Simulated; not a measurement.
# One elementary step

Start structure (CH₆GeO, singlet), relaxed at PBE0-D4/def2-TZVP:

Ge1  (-1.014, -1.159, 1.159)
H2  (-0.118, -0.477, -1.174)
O3  (0.395, -0.482, -0.360)
C4  (0.950, 0.812, -0.126)
H5  (-1.954, 0.042, 0.651)
H6  (-1.554, -2.120, 0.001)
H7  (0.164, 1.570, -0.075)
H8  (1.669, 1.056, -0.911)
H9  (1.461, 0.759, 0.834)
(Å)

The step: CH₆GeO ([CH3][OH][GeH2]) → CH₄GeO ([CH3][O][GeH]) + H₂; bonds formed: H2–H5; dative contacts that become bonds: Ge1–O3; bonds broken: Ge1–H5, H2–O3. Basis: def2-TZVPP and def2-QZVPP; cores frozen in the correlated methods. Filled d shells of the heavier atoms are correlated. The def2 sets are not built for correlating such inner shells, so the correlated values are less sure here. Extrapolation: Hartree–Fock as exp(−7.88 √X), correlation as X^−2.97. Energies below are by CCSD(T) at an estimated basis limit (MP2 extrapolated from triple and quadruple zeta, plus CCSD(T) − MP2 in triple zeta).

Q: What are the electronic barrier and the energy of the step, from the start structure to the end structure? (To be estimated.)

A: By the calculation: Barrier 24.46 kcal/mol; step energy -0.74 kcal/mol (downhill); reverse barrier, their difference, 25.20 kcal/mol. Barrier and step energy count from the start structure, the reverse barrier from the end structure.

The saddle point: One imaginary mode of 1200i cm⁻¹.
```tsv
pair	start (Å)	saddle (Å)	end (Å)
Ge1–O3	2.18	1.99	1.79
H2–H5	2.64	0.96	0.75
Ge1–H5	1.61	1.85	2.69
H2–O3	0.96	1.36	3.28
```

Zero-point energy (harmonic, PBE0-D4): ZPE is 42.16 kcal/mol at the start and 39.03 kcal/mol at the saddle, so the barrier goes from 24.46 to 21.32 kcal/mol.

First-order rate constant out of the start structure at 698 K by transition-state theory, with harmonic vibrational free energies alone and no tunnelling: ΔA‡ = 23.77 kcal/mol, so k = (kB T/h) exp(−ΔA‡/kB T) ≈ 10^6 s⁻¹ (an order of magnitude at best: rotation, the number of equivalent paths and anharmonicity are left out).

No T1 diagnostic of these runs exceeds 0.016.

Labels in which every atom is bracketed show which atoms are joined, not bond orders.

For scale, one of the runs: CCSD(T)/def2-TZVPP, 194 basis functions, launched by `dft run in.yaml --threads 4 --pin off --events-out ev --progress --plain --max-ram 9574MiB`. Hardware: 4 CPU threads of an Arm Neoverse V1, shared host. Wall time 53 s; peak host memory 2.3 GiB.
